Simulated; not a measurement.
A set of 12 reactions (group exchange), with CCSD(T)/CBS values in kJ/mol:

```csv
reaction,ΔE
`C[SiH](O)O[SiH3]` + `[BH2][AlH2]` → `[BH2][AlH][SiH3]` + `C[SiH](O)O`,92.6
`BN(CC)[SiH2]Cl` + `C#CCCCCC` → `CCC#CCCCCC` + `BN[SiH2]Cl`,-43.3
`COC(=O)c1ccco1` + `C=S` → `CC=S` + `O=C(O)c1ccco1`,-66.6
`CC[Si]Br` + `C=CC(F)S` → `C=CC(C)(F)S` + `C[Si]Br`,-30.4
`CCC(C(C)C)C(C)C` + CH₄ → `CC(C)C(C)C(C)C` + `CC`,8.8
`CSC1CCCC1` + `FCI` → `CC(F)I` + `SC1CCCC1`,-26.3
`CCC(C(C)C)C(C)C` + `C[CH2][SnH3]` → `C[CH](C)[SnH3]` + `CC(C)C(C)C(C)C`,0.9
`CCC(C(C)C)C(C)C` + `CC` → `CCC(CC)C(C)C` + `CCC`,-2.2
`C[SiH](O)O[SiH3]` + `C=C` → `C=C[SiH](C)O[SiH3]` + H₂O,103.4
`C[SiH](O)O[SiH3]` + `[OH][GeH3]` → `C[SiH](O)[GeH2][OH]` + `O[SiH3]`,129.9
`[SiH3]/C=[CH]/[GeH3]` + `CBC` → `C[B](C)[GeH3]` + `C=C[SiH3]`,-7.7
`[SiH3]/C=[CH]/[GeH3]` + `C[BH][AlH2]` → `C[B]([AlH2])[GeH3]` + `C=C[SiH3]`,-16.5
```

Isolated molecules relaxed with PBE0-D4/def2-TZVP; ΔE leaves out vibrations. CBS: MP2 limit from def2 TZ/QZ plus the TZ coupled-cluster correction, frozen cores. This one scheme is used for every species. Double bonds are as drawn, so ΔE can hold a change between cis and trans. DFT in def2-TZVPP. B3LYP here is the variant with VWN-RPA as its local correlation; programs differ in this. Elements past krypton have def2 core potentials. For Br, Ge, I, Sn outer-core shells are correlated without core-valence functions, which leaves a few kJ/mol of doubt a bond. Scalar relativity is left out up to krypton. Each species was taken in one conformer, which may not be the lowest.

(1) Give the mean, mean absolute and largest difference (level minus CCSD(T)/CBS, kJ/mol) for: B3LYP-D4, ωB97X-V, ωB97M-V, B2PLYP, PBE, PBE0, MP2/def2-TZVPP, SCS-MP2/def2-TZVPP, CCSD/def2-TZVPP, CCSD(T)/def2-TZVPP, HF/def2-QZVPP, MP2/def2-QZVPP, HF/CBS(def2), CCSD/CBS(def2). (Estimate.)

The largest T1 diagnostic in the set is 0.016, for `C=S` (customary mark 0.02).

CCSD(T)/CBS is a level of theory with its own doubt, and the functionals carry their triple-zeta basis error, so these figures describe this set and don't rank the functionals.

Results:

(1) The program gave:
| level | mean | mean absolute | largest |
| --- | --- | --- | --- |
| B3LYP-D4 | 0.2 | 1.5 | 3.5 |
| ωB97X-V | 0.6 | 1.5 | 3.7 |
| ωB97M-V | 1.0 | 1.6 | 4.1 |
| B2PLYP | 0.6 | 3.8 | 9.8 |
| PBE | -7.6 | 9.0 | -31.4 |
| PBE0 | -5.6 | 6.9 | -21.3 |
| MP2/def2-TZVPP | 1.9 | 3.2 | 7.7 |
| SCS-MP2/def2-TZVPP | 3.4 | 4.2 | 12.8 |
| CCSD/def2-TZVPP | 1.3 | 2.5 | 5.7 |
| CCSD(T)/def2-TZVPP | 1.0 | 1.5 | 3.1 |
| HF/def2-QZVPP | 6.0 | 13.2 | 30.6 |
| MP2/def2-QZVPP | 1.6 | 3.3 | 9.4 |
| HF/CBS(def2) | 6.1 | 13.3 | 31.0 |
| CCSD/CBS(def2) | 0.3 | 1.6 | 3.7 |

Wall-clock times of runs on species here (3 to 29 atoms): PBE0-D4/def2-TZVPP single point (40 runs), 0.2 to 11 s each on 2 to 6 threads, plus one NVIDIA H100 GPU for 13 of the runs; wB97X-V/def2-TZVPP single point (40 runs), 0.5 to 31 s each on 2 to 6 threads, plus one NVIDIA H100 GPU for 13 of the runs; PBE0-D4/def2-TZVP relaxation (40 runs), 0.8 s to 1.8 min each on 2 to 6 threads, plus one NVIDIA H100 GPU for 13 of the runs; PBE0-D4/def2-TZVP vibrational analysis (29 runs), 0.8 s to 7.6 min each on 2 to 4 threads, plus one NVIDIA H100 GPU for 4 of the runs. They ran on various AMD EPYC, Arm Neoverse and Intel Xeon processors (where recorded). Some hosts and some GPUs were shared, and the program was a development build.
